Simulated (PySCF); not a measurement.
Field gradients from PBE0/pcSseg-1 densities (PySCF, non-relativistic) at GFN2-xTB geometries, isolated species, one conformer each; χzz is the principal value of largest magnitude, with Q(14N) = 0.02044 b, Q(17O) = −0.0256 b, Q(33S) = −0.0678 b. Where η is near 1, a small change in the tensor can flip the sign of χzz. GFN2-xTB bond lengths can be off by several hundredths of an ångström, more for odd bonds, and the gradients follow them. A larger basis could move these couplings by a tenth or more.

**Question.** Rank these 14N sites by the size of the quadrupole coupling, smallest first.
A. N3 (hydrazine nitrogen) in `[CH3:1][NH:2][N:3]([CH3:4])[CH2:5][C:6]([F:7])([F:8])[F:9]`
B. N4 (pyridine-type nitrogen) in `[CH3:1][O:2][c:3]1[n:4][n:5][s:6][c:7]1[CH:8]=[O:9]`
C. N5 (pyridine-type nitrogen) in `[CH3:1][c:2]1[s:3][n:4][n:5][c:6]1[CH:7]1[CH2:8][CH2:9]1`
D. The pyridine-type nitrogen of `C[SiH2]CCc1ncco1`
E. N5 (imine nitrogen) in `[H]/[N:5]=[C:4]1/[C@@H:3]([C:2]#[N:1])[C@@H:7]([F:8])[CH2:6]1`
F. N5 (pyridine-type nitrogen) in `[CH3:1][O:2][c:3]1[n:4][n:5][c:6]([CH:7]=[O:8])[s:9]1`

**Answer.** D (4.455 MHz), E (4.795 MHz), B (5.130 MHz), C (5.355 MHz), F (5.636 MHz), A (7.250 MHz).

**Question.** Rank these 17O sites by the size of the quadrupole coupling, smallest first.
A. The amide oxygen of `CCNC(=O)C1=CC[SiH2]1`
B. The ether oxygen of `CO[C@@H]1[C@@H]([SiH3])[C@@H]1CC#N`
C. O2 (ester single-bonded oxygen) in `[CH3:1][O:2][C:3](=[O:4])[c:5]1[cH:6][s:7][n:8][n:9]1`
D. The furan-type oxygen of `C[SiH2]CCc1ncco1`
E. O8 (oxygen bonded to S) in `[CH3:1][S@@:2](=[O:3])[C@@H:4]([C:5]#[N:6])[S@@:7](=[O:8])[O-:9]`
F. O2 (aryl ether oxygen) in `[CH3:1][O:2][c:3]1[n:4][n:5][c:6]([CH:7]=[O:8])[s:9]1`

**Answer.** E (7.528 MHz), D (8.312 MHz), A (9.630 MHz), C (10.38 MHz), F (11.11 MHz), B (12.02 MHz).

**Question.** These 33S couplings (χzz in MHz, η) are listed in rising order: (-30.89, 0.45); (-27.27, 0.87); (32.86, 0.44). Assign them to: the ring sulfur of `Cc1nnsc1C1CC1`; S7 (sulfur bonded to C and 2 O) in `[CH3:1][S@@:2](=[O:3])[C@@H:4]([C:5]#[N:6])[S@@:7](=[O:8])[O-:9]`; the thiophene-type sulfur of `COc1nnc(C=O)s1`.

**Answer.** -30.89 MHz, η 0.45: the ring sulfur of `Cc1nnsc1C1CC1`; -27.27 MHz, η 0.87: the thiophene-type sulfur of `COc1nnc(C=O)s1`; 32.86 MHz, η 0.44: S7 (sulfur bonded to C and 2 O) in `[CH3:1][S@@:2](=[O:3])[C@@H:4]([C:5]#[N:6])[S@@:7](=[O:8])[O-:9]`.

All sites together:

| nucleus | site | Vzz (au) | η | χzz (MHz) |
| --- | --- | --- | --- | --- |
| 14N | N5 (imine nitrogen) in [H]/[N:5]=[C:4]1/[C@@H:3]([C:2]#[N:1])[C@@H:7]([F:8])[CH2:6]1 | -0.998 | 0.37 | -4.795 |
| 14N | N4 (pyridine-type nitrogen) in [CH3:1][O:2][c:3]1[n:4][n:5][s:6][c:7]1[CH:8]=[O:9] | -1.068 | 0.15 | -5.130 |
| 14N | N5 (pyridine-type nitrogen) in [CH3:1][O:2][c:3]1[n:4][n:5][c:6]([CH:7]=[O:8])[s:9]1 | -1.174 | 0.05 | -5.636 |
| 14N | N3 (hydrazine nitrogen) in [CH3:1][NH:2][N:3]([CH3:4])[CH2:5][C:6]([F:7])([F:8])[F:9] | -1.510 | 0.27 | -7.250 |
| 14N | N5 (pyridine-type nitrogen) in [CH3:1][c:2]1[s:3][n:4][n:5][c:6]1[CH:7]1[CH2:8][CH2:9]1 | -1.115 | 0.07 | -5.355 |
| 14N | the pyridine-type nitrogen of C[SiH2]CCc1ncco1 | -0.928 | 0.11 | -4.455 |
| 17O | the ether oxygen of CO[C@@H]1[C@@H]([SiH3])[C@@H]1CC#N | 1.998 | 0.98 | -12.02 |
| 17O | O8 (oxygen bonded to S) in [CH3:1][S@@:2](=[O:3])[C@@H:4]([C:5]#[N:6])[S@@:7](=[O:8])[O-:9] | 1.252 | 0.51 | -7.528 |
| 17O | O2 (aryl ether oxygen) in [CH3:1][O:2][c:3]1[n:4][n:5][c:6]([CH:7]=[O:8])[s:9]1 | 1.847 | 0.55 | -11.11 |
| 17O | the amide oxygen of CCNC(=O)C1=CC[SiH2]1 | -1.601 | 0.07 | 9.630 |
| 17O | the furan-type oxygen of C[SiH2]CCc1ncco1 | 1.382 | 0.02 | -8.312 |
| 17O | O2 (ester single-bonded oxygen) in [CH3:1][O:2][C:3](=[O:4])[c:5]1[cH:6][s:7][n:8][n:9]1 | 1.726 | 0.33 | -10.38 |
| 33S | the ring sulfur of Cc1nnsc1C1CC1 | 1.939 | 0.45 | -30.89 |
| 33S | S7 (sulfur bonded to C and 2 O) in [CH3:1][S@@:2](=[O:3])[C@@H:4]([C:5]#[N:6])[S@@:7](=[O:8])[O-:9] | -2.063 | 0.44 | 32.86 |
| 33S | the thiophene-type sulfur of COc1nnc(C=O)s1 | 1.712 | 0.87 | -27.27 |

Timing: 11 timed runs behind this (PBE0/pcSseg-1 NMR shielding; inputs of 13 to 20 atoms) needed 18 s to 2 min of wall time each (median 43 s), on one thread of various Arm Neoverse processors (where recorded). Some hosts were shared with other jobs.
